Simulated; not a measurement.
Reactions of `C[O][Sn][Cl]`.

Calculated with an electronic-structure code (gas phase, PBE0-D4/def2-TZVP geometries, no zero-point term in ΔE). CCSD(T)/CBS adds triple-zeta CCSD(T) − MP2 to the extrapolated MP2 energy (def2 sets, frozen cores). This one scheme is used for every species, atoms too. Functionals use def2-TZVPP. B3LYP here is the variant with VWN-RPA as its local correlation; programs differ in this. Open shells (•) are unrestricted, without spin–orbit coupling. Spin–orbit coupling would lower the free atoms: a little for C, Cl, O; strongly for Sn. Elements past krypton have def2 core potentials. For Br, Ge, Sn outer-core shells are correlated without core-valence functions, so the limit isn't a true one: a few kJ/mol of doubt a bond, and 10 to 20 or more in all where bonds break to atoms. Scalar relativity is left out up to krypton. Each species was taken in one conformer, which may not be the lowest.

```csv
reaction,PBE0-D4 (kcal/mol),B3LYP-D4 (kcal/mol),ωB97X-V (kcal/mol),CCSD/CBS(def2) (kcal/mol)
`C[O][Sn][Cl]` → C• + Cl• + 3 H• + O• + Sn•,577.9,579.4,581.6,571.8
`C[O][Sn][Cl]` + H–F → `[F][Sn][Cl]` + CH₃OH,-7.1,-7.3,-8.5,-6.6
`C[O][Sn][Cl]` + `CN[SiH3]` → `CN(C)[SiH3]` + `[OH][Sn][Cl]`,-4.1,-2.8,-3.7,-4.1
`C[O][Sn][Cl]` + H₂O → `C[O][Sn][OH]` + HCl,19.2,18.4,17.1,18.4
`C[O][Sn][Cl]` + HBr → `C[O][Sn][Br]` + HCl,-3.5,-3.1,-2.7,-3.6
`C[O][Sn][Cl]` + `CS[SiH](N)O` → `C[O][Sn][S]C` + `N[SiH](O)Cl`,3.0,2.9,3.8,3.0
`C[O][Sn][Cl]` + NH₃ → `[NH2][Sn][Cl]` + CH₃OH,6.8,8.2,7.2,7.1
`C[O][Sn][Cl]` + H–F → `C[O][Sn][F]` + HCl,8.1,6.5,5.1,7.2
`C[O][Sn][Cl]` → `[CH2]` (triplet) + `[OH][Sn][Cl]`,93.2,93.6,96.8,90.5
`C[O][Sn][Cl]` + `C[O][GeH]([OH])[O]C` → `C[O][Sn][OH]` + `C[O][GeH]([Cl])[O]C`,8.5,8.6,8.1,9.0
```

Task: Give the CCSD(T)/CBS values in the same order. (Best estimate.)

Result: the program gave: 583.6, -5.7, -4.3, 18.1, -3.6, 2.6, 7.6, 7.3, 93.2, 8.5 kcal/mol.

Largest T1 diagnostic: 0.017, for `C[O][Sn][F]`.

Wall times of runs on species here (2 to 14 atoms): PBE0-D4/def2-TZVPP single point (21 runs), 0.15 to 7 s each on 2 to 4 threads, plus one NVIDIA H100 GPU for 2 of the runs; PBE0-D4/def2-TZVP vibrational analysis (17 runs), 0.8 s to 2.8 min each on 2 to 4 threads. They ran on various AMD EPYC, Arm Neoverse and Intel Xeon processors (where recorded). Some hosts and some GPUs were shared, and the program was a development build.
